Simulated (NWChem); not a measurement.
System: C2H6O2Si; SMILES [SiH3]C1OCO1

Input file for NWChem:

```
start job
memory heap 200 mb stack 900 mb global 1100 mb
geometry units angstroms noautosym nocenter noautoz
  Si     0.133395    -1.676301     0.000000
  C     -0.616146     0.093238     0.000000
  O     -0.088543     0.925525    -1.027765
  C      0.435676     1.735640     0.000000
  O     -0.088543     0.925525     1.027765
  H     -0.324369    -2.406117     1.219634
  H      1.619464    -1.554233     0.000000
  H     -0.324369    -2.406117    -1.219634
  H     -1.727603     0.093037     0.000000
  H      0.020742     2.764588     0.000000
  H      1.543594     1.779739     0.000000
end
basis spherical
  Si library cc-pvtz
  C library cc-pvtz
  O library cc-pvtz
  H library cc-pvtz
end
dft
  xc pbe0
  iterations 150
  semidirect filesize 400000000
end
property
  efieldgrad
end
task dft property
```

NWChem printed, in part:

```
             Northwest Computational Chemistry Package (NWChem) 7.3.0
             --------------------------------------------------------

                             Geometry "geometry" -> ""
                             -------------------------

 Output coordinates in angstroms (scale by  1.889725989 to convert to a.u.)

  No.       Tag          Charge          X              Y              Z
 ---- ---------------- ---------- -------------- -------------- --------------
    1 Si                  14.0000     0.13339500    -1.67630100     0.00000000
    2 C                    6.0000    -0.61614600     0.09323800     0.00000000
    3 O                    8.0000    -0.08854300     0.92552500    -1.02776500
    4 C                    6.0000     0.43567600     1.73564000     0.00000000
    5 O                    8.0000    -0.08854300     0.92552500     1.02776500
    6 H                    1.0000    -0.32436900    -2.40611700     1.21963400
    7 H                    1.0000     1.61946400    -1.55423300     0.00000000
    8 H                    1.0000    -0.32436900    -2.40611700    -1.21963400
    9 H                    1.0000    -1.72760300     0.09303700     0.00000000
   10 H                    1.0000     0.02074200     2.76458800     0.00000000
   11 H                    1.0000     1.54359400     1.77973900     0.00000000

 Effective nuclear repulsion energy (a.u.)     237.3412897639

                              NWChem Property Module
                              ----------------------

  itol2e modified to match energy
  convergence criterion.

                                 NWChem DFT Module
                                 -----------------

 Summary of "ao basis" -> "ao basis" (spherical)
 ------------------------------------------------------------------------------
       Tag                 Description            Shells   Functions and Types
 ---------------- ------------------------------  ------  ---------------------
 Si                         cc-pvtz                 12       34   5s4p2d1f
 C                          cc-pvtz                 10       30   4s3p2d1f
 O                          cc-pvtz                 10       30   4s3p2d1f
 H                          cc-pvtz                  6       14   3s2p1d

  itol2e modified to match energy
  convergence criterion.

[...]

          -----------------------
          Electric field gradient
          -----------------------

 1 a.u. = 0.324123 10**(16) esu/cm**3  ( or statvolts/cm**2 ) = 0.97174 10**(22) v/m**2

 ------------------------------------------------------------
   Atom      X         Y         Z
 ------------------------------------------------------------
    1 Si   0.25208  -3.16775   0.00000
 ------------------------------------------------------------

 Electric field gradient in molecular frame (a.u.)
         XX             YY             ZZ             XY             XZ             YZ
 ------------------------------------------------------------------------------------------
        0.008119      -0.014460       0.006341       0.035443       0.000000      -0.000000

 Principal components (a.u.) and orientation
 of principal axis w.r.t. absolute frame                      Asymmetry parameter eta
 --------------------------------------------------------------------------------------
       -0.040369       0.034027       0.006341                       0.685820

       -0.590125       0.807312      -0.000000
        0.807312       0.590125      -0.000000
        0.000000       0.000000       1.000000

 ------------------------------------------------------------
   Atom      X         Y         Z
 ------------------------------------------------------------
    2 C   -1.16435   0.17619   0.00000
 ------------------------------------------------------------

 Electric field gradient in molecular frame (a.u.)
         XX             YY             ZZ             XY             XZ             YZ
 ------------------------------------------------------------------------------------------
        0.248800       0.141048      -0.389848      -0.206515       0.000000      -0.000000

 Principal components (a.u.) and orientation
 of principal axis w.r.t. absolute frame                      Asymmetry parameter eta
 --------------------------------------------------------------------------------------
        0.408351      -0.389848      -0.018503                       0.909378

        0.791339      -0.000000       0.611378
       -0.611378       0.000000       0.791339
        0.000000       1.000000      -0.000000

 ------------------------------------------------------------
   Atom      X         Y         Z
 ------------------------------------------------------------
    3 O   -0.16732   1.74899  -1.94219
 ------------------------------------------------------------

 Electric field gradient in molecular frame (a.u.)
         XX             YY             ZZ             XY             XZ             YZ
 ------------------------------------------------------------------------------------------
        0.919351      -0.679268      -0.240083      -1.671100      -0.014485       0.021534

 Principal components (a.u.) and orientation
 of principal axis w.r.t. absolute frame                      Asymmetry parameter eta
 --------------------------------------------------------------------------------------
        1.972719      -1.732455      -0.240264                       0.756413

        0.845953       0.533102       0.012824
       -0.533149       0.846021       0.000232
       -0.010726      -0.007033       0.999918

 ------------------------------------------------------------
   Atom      X         Y         Z
 ------------------------------------------------------------
    4 C    0.82331   3.27988   0.00000
 ------------------------------------------------------------

[...]
```

Level: PBE0/cc-pVTZ. Coordinates come from a PBE0/def2-SVP optimisation. NWChem prints the field gradient with the sign opposite to the second derivative of the potential.
